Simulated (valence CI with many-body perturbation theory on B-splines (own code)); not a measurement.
# Forbidden lines of Mc101+

Computed by configuration interaction combined with many-body perturbation theory (CI+MBPT): four valence electrons over a frozen Dirac-Fock core [Ne], a basis of 11 s, 11 p, 10 d, 8 f, 5 g, 2 h functions for each j, with the one-electron correlation potential Σ1 (screened to all orders), the two-electron term Σ2, the three-electron term Σ3, Breit, model QED; selected single and double excitations, second order for the rest, scaled by the run's own slope (own B-spline code, finite nucleus).

No measured spectrum was set against this ion. As an estimate, large intervals hold to a few tenths of a per cent, small ones and those within an open d or f shell to about a per cent. Among the levels kept, up to 1100 cm⁻¹ of a level comes from second order outside the variational space, and about a tenth of that is noise between levels of different J, which matters for small intervals. The start configuration was taken from a lighter ion of the sequence.

Lines 51 to 74 of 74 in falling wavelength, among levels below 97320 × 10³ cm⁻¹, chosen from the decays that carry over 1 % of a level's rate. Wavelengths and rates use the calculated energies. Electric multipoles are in the length gauge, E1 and E2 with the static RPA response of the core. Weak lines are less certain than strong ones. Lines between different terms over intervals too small for the method are left out, as are lines whose strength nearly cancels. The highest levels of a list are the least certain.

Levels are named by their leading jj configuration (3d3/2^4 stands for four electrons in 3d with j = 3/2), which in mixed levels can hold well under half, so a name can repeat and another be missing. Letters in brackets count levels of one name in rising energy.

| λ vac (Å) | Upper | Lower | Type | A (s⁻¹) | Branch % |
| --- | --- | --- | --- | --- | --- |
| 2.538 | (3s 3p1/2^2 3d5/2) J=2 | (3s^2 3p1/2^2) J=0 | E2 | 2.87e+11 | 7.0 |
| 2.538 | (3s 3p1/2 3d5/2^2) J=2 [b] | (3s^2 3p1/2 3d5/2) J=3 | E2 | 3.41e+11 | 3.2 |
| 2.538 | (3s 3p1/2 3d3/2 3d5/2) J=2 [b] | (3s^2 3p1/2 3d3/2) J=2 | E2 | 2.46e+11 | 2.2 |
| 2.537 | (3p1/2^2 3d5/2^2) J=2 | (3s 3p1/2^2 3d5/2) J=2 | E2 | 3.65e+11 | 4.3 |
| 2.536 | (3p1/2^2 3d3/2 3d5/2) J=3 | (3s 3p1/2^2 3d3/2) J=1 | E2 | 9.07e+10 | 2.1 |
| 2.534 | (3s 3p1/2 3d5/2^2) J=1 [a] | (3s^2 3p1/2 3d5/2) J=2 | E2 | 3.16e+11 | 2.9 |
| 2.534 | (3p1/2^2 3d3/2 3d5/2) J=2 | (3s 3p1/2^2 3d3/2) J=2 | E2 | 7.02e+10 | 1.6 |
| 2.532 | (3p1/2^2 3d5/2^2) J=4 | (3s 3p1/2^2 3d5/2) J=3 | E2 | 2.98e+11 | 3.9 |
| 2.532 | (3s 3p1/2 3d5/2^2) J=0 | (3s^2 3p1/2 3d5/2) J=2 | E2 | 2.59e+11 | 2.5 |
| 2.532 | (3s 3p1/2 3d3/2 3d5/2) J=1 [b] | (3s^2 3p1/2 3d3/2) J=2 | E2 | 2.53e+11 | 1.9 |
| 2.532 | (3p1/2^2 3d3/2 3d5/2) J=4 | (3s 3p1/2^2 3d3/2) J=2 | E2 | 2.16e+11 | 4.9 |
| 2.529 | (3s 3p1/2 3d3/2 3d5/2) J=0 | (3s^2 3p1/2 3d3/2) J=2 | E2 | 2.93e+11 | 3.8 |
| 2.528 | (3s 3p1/2 3p3/2 3d5/2) J=0 | (3s^2 3p1/2 3p3/2) J=2 | E2 | 2.82e+11 | 2.3 |
| 2.526 | (3p1/2^2 3d3/2 3d5/2) J=2 | (3s 3p1/2^2 3d3/2) J=1 | E2 | 1.58e+11 | 3.6 |
| 2.522 | (3p1/2^2 3d5/2^2) J=2 | (3s 3p1/2^2 3d5/2) J=3 | E2 | 9.47e+10 | 1.1 |
| 2.520 | (3p1/2^2 3d3/2 3d5/2) J=1 | (3s 3p1/2^2 3d3/2) J=1 | E2 | 2.11e+11 | 4.6 |
| 2.519 | (3s 3p1/2 3d5/2^2) J=1 [b] | (3s^2 3p1/2 3d5/2) J=3 | E2 | 2.13e+11 | 1.8 |
| 2.514 | (3p1/2^2 3d5/2^2) J=0 | (3s 3p1/2^2 3d5/2) J=2 | E2 | 5.02e+11 | 4.5 |
| 1.944 | (3s 3p1/2^2 4p1/2) J=0 | (3s 3p1/2^2 3p3/2) J=2 | E2 | 2.74e+12 | 1.3 |
| 1.937 | (3s^2 3p1/2 4p1/2) J=0 | (3s^2 3p1/2 3p3/2) J=2 | E2 | 2.83e+12 | 1.4 |
| 1.594 | (3s^2 3p1/2 4p3/2) J=2 | (3s^2 3p1/2 3p3/2) J=2 | E2 | 1.30e+12 | 1.0 |
| 1.100 | (3s^2 3p1/2 4p3/2) J=2 | (3s^2 3p1/2^2) J=0 | E2 | 1.42e+12 | 1.1 |
| 1.054 | (3s 3p1/2^2 4d3/2) J=2 | (3s^2 3p1/2^2) J=0 | E2 | 1.76e+13 | 5.0 |
| 1.031 | (3s 3p1/2^2 4d5/2) J=2 | (3s^2 3p1/2^2) J=0 | E2 | 9.89e+12 | 1.3 |

Cost: the run behind this took 3.9 min on one thread of Arm Neoverse N1. The host was shared with other jobs.
